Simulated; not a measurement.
Reactions of ClFGeH$_{5}$NSi, SMILES `F[SiH](Cl)[NH][GeH3]`.

Isolated molecules relaxed with PBE0-D4/def2-TZVP; ΔE leaves out vibrations. CBS: MP2 limit from def2 TZ/QZ plus the TZ coupled-cluster correction, frozen cores. This one scheme is used for every species. DFT in def2-TZVPP. B3LYP here is the variant with VWN-RPA as its local correlation; programs differ in this. For Br, Ge outer-core shells are correlated without core-valence functions, which leaves a few kJ/mol of doubt a bond. Scalar relativity is left out up to krypton. One conformer a species, not always the lowest.

```json
{"reaction": "`F[SiH](Cl)[NH][GeH3]` + `N[SiH](O)F` → `O[SiH](F)[NH][GeH3]` + `N[SiH](F)Cl`", "PBE0-D4 (kcal/mol)": "0.6", "r2SCAN-D4 (kcal/mol)": "0.5", "B3LYP-D4 (kcal/mol)": "0.5"}
{"reaction": "`F[SiH](Cl)[NH][GeH3]` + `F[SiH]1CN1` → `F[SiH]1C[N]1[GeH3]` + `N[SiH](F)Cl`", "PBE0-D4 (kcal/mol)": "-3.3", "r2SCAN-D4 (kcal/mol)": "-3.4", "B3LYP-D4 (kcal/mol)": "-3.7"}
{"reaction": "`F[SiH](Cl)[NH][GeH3]` + HBr → `[GeH3][Br]` + `N[SiH](F)Cl`", "PBE0-D4 (kcal/mol)": "-17.8", "r2SCAN-D4 (kcal/mol)": "-17.6", "B3LYP-D4 (kcal/mol)": "-17.0"}
{"reaction": "`F[SiH](Cl)[NH][GeH3]` + `N[SiH2][SiH3]` → `[SiH3][SiH2][NH][GeH3]` + `N[SiH](F)Cl`", "PBE0-D4 (kcal/mol)": "0.2", "r2SCAN-D4 (kcal/mol)": "0.2", "B3LYP-D4 (kcal/mol)": "0.1"}
{"reaction": "`F[SiH](Cl)[NH][GeH3]` + `Cl[SiH2][S][GeH2][Cl]` → `Cl[SiH2][S][GeH3]` + `F[SiH](Cl)[NH][GeH2][Cl]`", "PBE0-D4 (kcal/mol)": "-0.6", "r2SCAN-D4 (kcal/mol)": "-0.8", "B3LYP-D4 (kcal/mol)": "-0.2"}
{"reaction": "`F[SiH](Cl)[NH][GeH3]` + acetic acid → `CC(=O)[O][GeH3]` + `N[SiH](F)Cl`", "PBE0-D4 (kcal/mol)": "-4.7", "r2SCAN-D4 (kcal/mol)": "-5.9", "B3LYP-D4 (kcal/mol)": "-5.7"}
{"reaction": "`F[SiH](Cl)[NH][GeH3]` + `C=CCC` → `C=CC[SiH](F)Cl` + `C[NH][GeH3]`", "PBE0-D4 (kcal/mol)": "26.8", "r2SCAN-D4 (kcal/mol)": "27.6", "B3LYP-D4 (kcal/mol)": "27.4"}
{"reaction": "`F[SiH](Cl)[NH][GeH3]` + `[OH][GeH3]` → `F[SiH](Cl)[O][GeH3]` + `[NH2][GeH3]`", "PBE0-D4 (kcal/mol)": "-11.7", "r2SCAN-D4 (kcal/mol)": "-12.7", "B3LYP-D4 (kcal/mol)": "-12.9"}
{"reaction": "`F[SiH](Cl)[NH][GeH3]` + CH₃SH → `CS[SiH](F)Cl` + `[NH2][GeH3]`", "PBE0-D4 (kcal/mol)": "3.6", "r2SCAN-D4 (kcal/mol)": "4.0", "B3LYP-D4 (kcal/mol)": "5.1"}
{"reaction": "`F[SiH](Cl)[NH][GeH3]` + GeH₄ → `F[SiH](Cl)[GeH3]` + `[NH2][GeH3]`", "PBE0-D4 (kcal/mol)": "17.0", "r2SCAN-D4 (kcal/mol)": "18.5", "B3LYP-D4 (kcal/mol)": "18.8"}
```

Task: Give the CCSD(T)/CBS values in the same order. (Estimate.)

Result: The calculation gave: 0.7, -3.3, -15.8, 0.2, -0.9, -5.1, 28.8, -12.5, 5.5, 19.5 kcal/mol.

Largest T1 diagnostic: 0.015, for `CC(=O)O`.

Wall times of runs on species here (2 to 13 atoms): PBE0-D4/def2-TZVPP single point (25 runs), 0.35 to 15 s each on 2 to 4 threads, plus one NVIDIA H100 GPU for 3 of the runs; B3LYP-D4/def2-TZVPP single point (25 runs), 0.5 to 15 s each on 2 to 4 threads, plus one NVIDIA H100 GPU for 3 of the runs; CCSD(T)/def2-TZVPP single point (25 runs), 0.89 s to 6.2 min each on 2 to 4 threads, plus one NVIDIA H100 GPU for 6 of the runs; PBE0-D4/def2-TZVP vibrational analysis (19 runs), 3.5 s to 3.2 min each on 2 to 4 threads, plus one NVIDIA H100 GPU for one of the runs. They ran on various AMD EPYC, Arm Neoverse and Intel Xeon processors (where recorded). Some hosts and some GPUs were shared, so the times are rough. The program was a development build.
